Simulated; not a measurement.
System: tetrasiletane, Si₄H₈, charge 0, multiplicity 1. SMILES: [SiH2]1[SiH2][SiH2][SiH2]1

Atoms: Si1, Si2, Si3, Si4, H5, H6, H7, H8, H9, H10, H11, H12. Bonds: Si1-Si2, Si1-Si4, Si1-H5, Si1-H6, Si2-Si3, Si2-H7, Si2-H8, Si3-Si4, Si3-H9, Si3-H10, Si4-H11, Si4-H12.

Optimised bond lengths (Å) and angles (degrees) at several levels: HF/def2-TZVP with the program; SVWN5/def2-TZVP with the program; r2SCAN/def2-TZVP with the program; PBE0/def2-TZVP with the program; wB97X-V/def2-TZVP with the program.

```json
[
 {"coordinate": "Si1-Si2", "HF/def2-TZVP": "2.384", "SVWN5/def2-TZVP": "2.331", "r2SCAN/def2-TZVP": "2.352", "PBE0/def2-TZVP": "2.353", "wB97X-V/def2-TZVP": "2.353"},
 {"coordinate": "Si1-H5", "HF/def2-TZVP": "1.477", "SVWN5/def2-TZVP": "1.497", "r2SCAN/def2-TZVP": "1.488", "PBE0/def2-TZVP": "1.488", "wB97X-V/def2-TZVP": "1.485"},
 {"coordinate": "Si1-H6", "HF/def2-TZVP": "1.481", "SVWN5/def2-TZVP": "1.500", "r2SCAN/def2-TZVP": "1.490", "PBE0/def2-TZVP": "1.491", "wB97X-V/def2-TZVP": "1.488"},
 {"coordinate": "Si2-Si1-Si4", "HF/def2-TZVP": "88.2", "SVWN5/def2-TZVP": "85.9", "r2SCAN/def2-TZVP": "86.4", "PBE0/def2-TZVP": "86.8", "wB97X-V/def2-TZVP": "86.9"},
 {"coordinate": "Si2-Si1-H5", "HF/def2-TZVP": "118.3", "SVWN5/def2-TZVP": "121.1", "r2SCAN/def2-TZVP": "120.5", "PBE0/def2-TZVP": "120.0", "wB97X-V/def2-TZVP": "119.8"},
 {"coordinate": "Si2-Si1-H6", "HF/def2-TZVP": "110.9", "SVWN5/def2-TZVP": "108.5", "r2SCAN/def2-TZVP": "109.1", "PBE0/def2-TZVP": "109.5", "wB97X-V/def2-TZVP": "109.6"},
 {"coordinate": "H5-Si1-H6", "HF/def2-TZVP": "108.9", "SVWN5/def2-TZVP": "109.4", "r2SCAN/def2-TZVP": "109.2", "PBE0/def2-TZVP": "109.2", "wB97X-V/def2-TZVP": "109.3"}
]
```
